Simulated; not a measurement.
C7H14O can be A, `C[C@@H]1CCC[C@@H](O)C1`, or B, `CCC(C)(C)C(C)=O`.

Isolated molecules relaxed with PBE0-D4/def2-TZVP; ΔE leaves out vibrations. CBS: MP2 limit from def2 TZ/QZ plus the TZ coupled-cluster correction, frozen cores. DFT in def2-TZVPP. One conformer a species, not always the lowest.

A:

Z-matrix (Å, degrees):
```
C
C 1 1.519
H 1 1.093 2 111.4
H 1 1.093 2 111.3 3 -120.6
H 1 1.095 2 110.6 3 119.7
C 2 1.526 1 111.3 3 178.4
C 2 1.525 1 111.8 3 -58.0
H 2 1.101 1 107.4 3 60.0
C 6 1.524 2 112.9 1 179.0
H 6 1.098 2 108.6 1 58.4
H 6 1.094 2 110.4 1 -58.7
C 7 1.522 2 112.0 1 -179.1
H 7 1.099 2 108.5 1 -58.4
H 7 1.095 2 109.9 1 57.7
C 9 1.524 6 110.9 2 -54.2
O 9 1.420 6 111.7 2 71.0
H 9 1.094 6 109.1 2 -174.4
H 12 1.098 7 109.5 2 -66.1
H 12 1.094 7 110.5 2 178.2
H 15 1.093 9 109.0 6 176.9
H 15 1.096 9 108.5 6 -66.7
H 16 0.961 9 108.4 6 -62.2
```

B:

Z-matrix (Å, degrees):
```
C
C 1 1.519
H 1 1.093 2 112.1
H 1 1.092 2 110.4 3 119.5
H 1 1.092 2 111.2 3 -121.5
C 2 1.531 1 115.3 3 63.0
H 2 1.092 1 109.2 3 -175.2
H 2 1.096 1 109.7 3 -58.5
C 6 1.535 2 108.6 1 -178.0
C 6 1.527 2 111.3 1 -57.9
C 6 1.532 2 110.0 1 67.0
H 9 1.092 6 110.8 2 -57.0
H 9 1.093 6 109.6 2 62.5
H 9 1.093 6 111.9 2 -178.1
H 10 1.092 6 112.3 2 66.4
H 10 1.093 6 109.5 2 -53.1
H 10 1.092 6 111.8 2 -172.1
C 11 1.507 6 118.3 2 -157.8
O 11 1.207 6 121.2 2 24.3
H 18 1.094 11 109.6 6 72.6
H 18 1.092 11 111.8 6 -45.6
H 18 1.088 11 109.3 6 -167.8
```

(1) Which isomer does CCSD(T)/CBS put lower? Give the gap. (Estimate.)

(2) Give E(B) − E(A) in kcal/mol with PBE-D4, CCSD/def2-TZVPP, HF/def2-TZVPP, B2PLYP, CCSD(T)/def2-SVP, LDA (SPW92), MP2/def2-TZVPP. (Estimate.)

Largest T1 diagnostic: 0.012.

Results:

(1) The program gave: A, by 4.7 kcal/mol.

(2) The calculation gave: PBE-D4 3.1, CCSD/def2-TZVPP 4.5, HF/def2-TZVPP 1.4, B2PLYP 1.7, CCSD(T)/def2-SVP 1.6, LDA (SPW92) 10.5, MP2/def2-TZVPP 4.5. None reverses the order clearly.

At CCSD(T), def2-SVP lies −3.1 kcal/mol from the extrapolated value and def2-TZVPP −1.0 kcal/mol. In def2-TZVPP, CCSD(T) changes the Hartree–Fock value by +2.3 kcal/mol (the triples alone add −0.9 kcal/mol) and MP2 changes it by +3.1 kcal/mol.

Wall-clock times of runs on species here (22 atoms): PBE0-D4/def2-TZVPP single point (2 runs), 2.4 to 4.3 s each; CCSD(T)/def2-SVP single point (2 runs), 2.7 to 6 s each; PBE-D4/def2-TZVPP single point (2 runs), 3.4 to 5.5 s each; PBE0-D4/def2-TZVP relaxation (2 runs), 10 to 24 s each; CCSD(T)/def2-TZVPP single point (2 runs), 39 to 42 s each. They ran on one NVIDIA H100 GPU, with 2 threads of AMD EPYC 7R13. The hosts and some GPUs were shared with other jobs. The program was a development build.
